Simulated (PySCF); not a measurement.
C₃H₅O (SMILES [CH2]C(C)=O), doublet, geometry from GFN2-xTB.

Here is a job for PySCF.
```python
from pyscf import gto, scf, dft

mol = gto.M(
    atom='''
C     1.23934433    0.17190487    0.63842054
C     0.06380250   -0.08707201   -0.11758676
C    -1.21885315    0.50306017    0.42635831
O     0.08621174   -0.75116388   -1.15254531
H     1.20948174    0.75363218    1.54197258
H     2.18364825   -0.22055962    0.30383454
H    -1.40875201    0.11743875    1.42591643
H    -2.04962241    0.24579541   -0.22437056
H    -1.13021151    1.58564619    0.48985697
''',
    basis='pc-1',
    spin=1,
    verbose=4,
)

mf = dft.UKS(mol)
mf.xc = 'm062x'
mf = mf.density_fit(auxbasis='def2-universal-jkfit')
mf.kernel()
mf.analyze()
```

What does this run give for the nuclear repulsion energy, number of basis functions, total energy, <S^2>, dipole moment?


```yaml
nuclear_repulsion_energy: 112.5993 Eh
number_of_basis_functions: 81
total_energy: -192.3676 Eh
"<S^2>": 0.768
dipole_moment: 3.25 D
```

These values belong to the state on which the SCF converged, which isn't shown to be the lowest.

Roughly what does it cost on one core?

roughly 27 core-seconds.
